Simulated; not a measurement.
Neutral roentgenium, configuration [Rn] 5f14 6d10 7s1 (a chosen configuration; the ground configuration is not known).

Calculated with a radial shooting solver on a logarithmic mesh with Libxc functionals: non-relativistic Kohn-Sham, r2SCAN, spin-polarised, spherical densities, point nucleus; open shells are filled with parallel spins first (spin-orbit coupling, left out, can overturn this in heavy ions); meta-GGA in the generalised Kohn-Sham scheme; relativity is left out, which matters for an element this heavy.

Energy parts (eV):
part                       energy
total                 -1090690.03
kinetic                1090510.12
electron-nucleus      -2585987.11
Hartree                 420917.68
exchange-correlation    -16130.71

Orbitals (lengths in bohr, moments of r in powers of bohr):
\begin{tabular}{lrrr}
orbital & occ. & eigenvalue (eV) & <r^4> \\ \hline
1s up & 1 & -148469.7 & 1.538e-07 \\
1s down & 1 & -148469.7 & 1.538e-07 \\
2s up & 1 & -26792.12 & 0.00002336 \\
2s down & 1 & -26792.13 & 0.00002336 \\
2p up & 3 & -26073.15 & 0.00001433 \\
2p down & 3 & -26073.15 & 0.00001433 \\
3s up & 1 & -7205.046 & 0.0007087 \\
3s down & 1 & -7205.045 & 0.0007087 \\
3p up & 3 & -6839.449 & 0.0006037 \\
3p down & 3 & -6839.448 & 0.0006037 \\
3d up & 5 & -6156.579 & 0.0003711 \\
3d down & 5 & -6156.580 & 0.0003711 \\
4s up & 1 & -2023.175 & 0.01192 \\
4s down & 1 & -2023.172 & 0.01192 \\
4p up & 3 & -1842.815 & 0.01181 \\
4p down & 3 & -1842.812 & 0.01181 \\
4d up & 5 & -1504.225 & 0.01120 \\
4d down & 5 & -1504.224 & 0.01120 \\
4f up & 7 & -1028.635 & 0.009064 \\
4f down & 7 & -1028.635 & 0.009064 \\
5s up & 1 & -489.1223 & 0.1711 \\
5s down & 1 & -489.1141 & 0.1710 \\
5p up & 3 & -410.0486 & 0.1926 \\
5p down & 3 & -410.0397 & 0.1926 \\
5d up & 5 & -266.5802 & 0.2548 \\
5d down & 5 & -266.5694 & 0.2548 \\
5f up & 7 & -84.1128 & 0.5298 \\
5f down & 7 & -84.0996 & 0.5298 \\
6s up & 1 & -73.3200 & 3.630 \\
6s down & 1 & -73.3337 & 3.620 \\
6p up & 3 & -47.7920 & 5.404 \\
6p down & 3 & -47.8011 & 5.349 \\
6d up & 5 & -8.9582 & 26.31 \\
6d down & 5 & -8.7765 & 23.27 \\
7s up & 1 & -4.1783 & 380.0 \\
7s down & 0 & -2.8926 & 435.7 \\
\end{tabular}

The highest occupied level is 7s up at -4.178 eV. Summed over all electrons, <r^2> = 84.54 bohr^2, which gives a Langevin (diamagnetic) susceptibility term of -67 x 10^-6 cm^3/mol. The electron density at the nucleus is 9.932e+05 e/bohr^3.

Time and hardware: the calculation behind this needed 0.57 s (wall time) on one thread (processor not recorded).
